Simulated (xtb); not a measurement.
HKO (SMILES [OH][K]), singlet, at a GFN2-xTB geometry (such geometries of metal compounds can be far from the true shape), atoms displaced at random by about 0.06 Å a coordinate; xtb with GFN2-xTB.

Starting point, a job that works:

xtb was given this input:
```
$ xtb mol.xyz --gfn 2 --chrg 0 --uhf 0 --opt --json

# file mol.xyz
3

K     -0.50410169    -0.14356338    -0.45917451
O      1.04964070     0.49960065     0.80259241
H      1.43854160     1.39489028     1.26401341
```

It converges to -4.75491 Eh.

Edit:
```diff
-$ xtb mol.xyz --gfn 2 --chrg 0 --uhf 0 --opt --json
+$ xtb mol.xyz --gfn 3 --chrg 0 --uhf 0 --opt --json
```

Q: What does the program do after this edit?

A: --gfn 3 names no method. The program accepts it and gives the same energy as the correct input, -4.75491 Eh, so here the slip does no harm.

Edit:
```diff
-$ xtb mol.xyz --gfn 2 --chrg 0 --uhf 0 --opt --json
+$ xtb mol.xyz --gfn 2 --chrg 0 --uhf 0 --opt --solvent --json
```

Q: Predict the outcome of the edited job.

A: An option is misspelt. The program ignores the option; the run is otherwise unchanged.

Edit:
```diff
-$ xtb mol.xyz --gfn 2 --chrg 0 --uhf 0 --opt --json
+$ xtb mol.xyz --gfn 2 --chrg 0 --uhf 0 --opt --cycles 2 --json
```

Q: What happens when this is run?

A: --cycles 2 stops the optimiser early. The run doesn't converge: `*** FAILED TO CONVERGE GEOMETRY OPTIMIZATION IN 2 ITERATIONS ***`.
